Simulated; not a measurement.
Compare A (`B[SiH](C)Cl`) with its isomer B (`CB([SiH3])Cl`).

Isolated molecules relaxed with PBE0-D4/def2-TZVP; ΔE leaves out vibrations. CCSD(T)/CBS adds triple-zeta CCSD(T) − MP2 to the extrapolated MP2 energy (def2 sets, frozen cores). Functionals use def2-TZVPP. B3LYP here is the variant with VWN-RPA as its local correlation; programs differ in this.

Q: Which isomer does CCSD(T)/CBS put lower? Give the gap. (Best estimate.)

A: the program gave: B, by 3.5 kcal/mol.

Q: Give E(B) − E(A) in kcal/mol with r2SCAN-D4, LDA (SPW92), B3LYP-D4, MP2/def2-TZVPP, CCSD/def2-TZVPP, HF/def2-TZVPP, PBE-D4. (An estimate is asked.)

A: The calculation gave: r2SCAN-D4 -5.0, LDA (SPW92) -9.2, B3LYP-D4 -4.4, MP2/def2-TZVPP -3.8, CCSD/def2-TZVPP -3.8, HF/def2-TZVPP -0.9, PBE-D4 -6.5. None reverses the order clearly.

Q: Does the order hold for the free energy at 298.15 K (harmonic terms from PBE0-D4)? (Estimate.)

A: the program gave: Yes: G(B) − G(A) = -5.5 kcal/mol. Modes under 60 cm⁻¹, often nearly free rotors, make the harmonic entropy too high.

Largest T1 diagnostic: 0.012.

Leaving LDA and LC-ωPBE aside and taking each functional with its dispersion term where it has one, the values, not all of them listed here, spread over 3.7 kcal/mol, from PBE-D4 to BHLYP-D4. LDA lies −2.6 kcal/mol from PBE without D4. In def2-TZVPP, CCSD(T) changes the Hartree–Fock value by −3.6 kcal/mol (the triples alone add −0.7 kcal/mol) and MP2 changes it by −2.8 kcal/mol.

Wall-clock times of runs on species here (10 atoms): LC-wPBE/def2-TZVPP single point, 3.6 s; PBE0-D4/def2-TZVPP single point (2 runs), 4.1 to 6.5 s each; B3LYP-D4/def2-TZVPP single point (2 runs), 7 to 10 s each; PBE0-D4/def2-TZVP vibrational analysis (2 runs), 2.7 to 7.9 min each. They ran on 2 threads of Arm Neoverse V2 (where recorded). Some hosts were shared, and the program was a development build.
